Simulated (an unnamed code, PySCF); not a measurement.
This unnamed-code input computes a SVWN5/def2-TZVPD energy:

Unnamed-code input:
```yaml
crystal:
  periodic: [false, false, false]
  atoms:
    - {symbol: N, position_ang: [0.31261472, 1.25451090, -0.39641471]}
    - {symbol: H, position_ang: [0.18725928, 0.25330699, -0.16296087]}
    - {symbol: H, position_ang: [-0.50712005, 1.58855477, -0.90975843]}
    - {symbol: H, position_ang: [1.14800761, 1.37990138, -0.97317105]}
    - {symbol: F, position_ang: [-0.35123797, -1.28732517, 0.42712043]}
    - {symbol: H, position_ang: [-0.26783118, -2.21185749, 0.50966478]}
    - {symbol: H, position_ang: [0.41252304, 1.79444460, 0.46704467]}
basis:
  gaussian:
    orbitals: def2-TZVPD
hamiltonian:
  xc: {name: SVWN5}
total_charge: 1
output: {forces: true}
```

### Question
Write an input for the same energy in PySCF and say what it gives.

### Answer

```python
from pyscf import gto, scf, dft

mol = gto.M(
    atom='''
    N     0.31261472    1.25451090   -0.39641471
    H     0.18725928    0.25330699   -0.16296087
    H    -0.50712005    1.58855477   -0.90975843
    H     1.14800761    1.37990138   -0.97317105
    F    -0.35123797   -1.28732517    0.42712043
    H    -0.26783118   -2.21185749    0.50966478
    H     0.41252304    1.79444460    0.46704467
    ''',
    basis='def2-tzvpd',
    charge=1,
    spin=0,
    verbose=4,
)

mf = dft.RKS(mol, xc='svwn').density_fit(auxbasis='def2-universal-jkfit')
mf.grids.level = 3
mf.conv_tol = 1e-9
mf.max_cycle = 100
mf.max_memory = 1500
mf.kernel()
if not mf.converged:
    mf = mf.newton()
    mf.kernel(mf.make_rdm1())
mf.analyze()
```
It gives -156.30073 Eh, and the unnamed code -156.30066 Eh, a difference of 0.07 mEh, from the treatment of integrals and grids.

It need not be the lowest isomer of its formula.
